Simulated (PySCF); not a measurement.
Predicted microwave data (PBE0-D3(BJ)/def2-SVP geometry optimisation, gas phase (PySCF)) for one isomer of C2H8BNO:

| Item | Value |
| --- | --- |
| Rotational constants | A = 8919, B = 4290, C = 3503 MHz |
| Dipole components | \|μa\| = 4.44 D, \|μb\| = 1.31 D, \|μc\| = 2.64 D |
| Inertial defect | -30.19 u·Å² |
| κ | -0.71 |

Question: Which structure is it? (One computed conformer of each.)
A. `[NH3+][B@H-]1CCO1`
B. `[BH2-:1]1[CH2:2][O:3][CH2:4][NH2+:5]1` with N5–B1–C2–O3 -7°, B1–C2–O3–C4 34°, C2–O3–C4–N5 -48°, O3–C4–N5–B1 40°
C. `[CH2:1]=[CH:2][O:3][BH2-:4][NH3+:5]` with C1–C2–O3–B4 -157°, C2–O3–B4–N5 87°

Answer: A. It is [NH3+][B@H-]1CCO1, an asymmetric top, point group C1. The candidates at the same level (rigid rotor, commonest isotopes):

| SMILES | A (MHz) | B (MHz) | C (MHz) | μa (D) | μb (D) | μc (D) | Δ (u·Å²) | point group | rotor |
| --- | --- | --- | --- | --- | --- | --- | --- | --- | --- |
| [BH2-]1COC[NH2+]1 | 6959 | 6648 | 3884 | 2.56 | 3.64 | 0.02 | -18.51 | C1 | asymmetric top |
| [NH3+][B@H-]1CCO1 | 8919 | 4290 | 3503 | 4.44 | 1.31 | 2.64 | -30.19 | C1 | asymmetric top |
| C=CO[BH2-][NH3+] | 12053 | 2689 | 2453 | 3.66 | 4.51 | 0.38 | -23.89 | C1 | near-prolate asymmetric top |

`[BH2-]1COC[NH2+]1` has B 55 % too high; `C=CO[BH2-][NH3+]` has B 37 % too low. No structure here is proved a minimum.

Timing: 3 timed runs behind this (PBE0-D3(BJ)/def2-SVP geometry optimisation; inputs of 13 atoms) needed 20 to 43 s of wall time each, on one thread of Arm Neoverse V1 or Intel Xeon Platinum 8259CL. The hosts were shared with other jobs.
